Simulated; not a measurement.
Reactions of C2H2F6GeO2 (`FC(F)(F)[O][GeH2][O]C(F)(F)F`).

Gas-phase electronic energies from the program, PBE0-D4/def2-TZVP geometries. CCSD(T)/CBS adds triple-zeta CCSD(T) − MP2 to the extrapolated MP2 energy (def2 sets, frozen cores). This one scheme is used for every species, atoms too. For atomizations the MP2-based limit and the directly extrapolated one differ by several kJ/mol either way, and by 10 to 25 for some Ge, Se and Sn compounds, so smaller differences from it don't rank the levels. No spin–orbit coupling; open shells (•) take unrestricted orbitals. Spin–orbit coupling would lower the free atoms: a little for C, F, O; clearly for Ge. Bonds to Ge are less sure, by a few kJ/mol each and by 10 to 20 or more in all where they break to atoms, as the def2 sets lack core-valence functions. Scalar relativity is left out up to krypton. One conformer a species, not always the lowest.

(1) Order these by ΔE at CCSD(T)/CBS, lowest first. (Estimate.)
A. `FC(F)(F)[O][GeH2][O]C(F)(F)F` + HCl → `FC(F)(F)[O][GeH2][Cl]` + `OC(F)(F)F`
B. `FC(F)(F)[O][GeH2][O]C(F)(F)F` → 2 C• + 6 F• + Ge• + 2 H• + 2 O•
C. `FC(F)(F)[O][GeH2][O]C(F)(F)F` + `FCF` → `FC(F)(F)[O][GeH3]` + `FC(F)OC(F)(F)F`
D. `FC(F)(F)[O][GeH2][O]C(F)(F)F` + H₂ → `FC(F)(F)[O][GeH3]` + `OC(F)(F)F`
E. `FC(F)(F)[O][GeH2][O]C(F)(F)F` + H–F → `[F][GeH2][O]C(F)(F)F` + `OC(F)(F)F`
F. `FC(F)(F)[O][GeH2][O]C(F)(F)F` + `FC(F)F` → `[F][GeH2][O]C(F)(F)F` + `FC(F)OC(F)(F)F`

Largest T1 diagnostic: 0.012, for `FC(F)(F)[O][GeH2][O]C(F)(F)F`.

## Answers

(1) A (-35.8 kJ/mol), E (-22.3 kJ/mol), F (-2.7 kJ/mol), D (+16.6 kJ/mol), C (+83.2 kJ/mol), B (+5136.8 kJ/mol).

Wall-clock times of runs on species here (2 to 13 atoms): PBE0-D4/def2-TZVP vibrational analysis (9 runs), 0.15 s to 3.5 min each on 2 to 4 threads, plus one NVIDIA H100 GPU for one of the runs; PBE0-D4/def2-TZVP relaxation (11 runs), 0.15 to 65 s each on 2 to 4 threads, plus one NVIDIA H100 GPU for 3 of the runs. They ran on various AMD EPYC and Arm Neoverse processors (where recorded). Some hosts and some GPUs were shared, so the times are rough. The program was a development build.
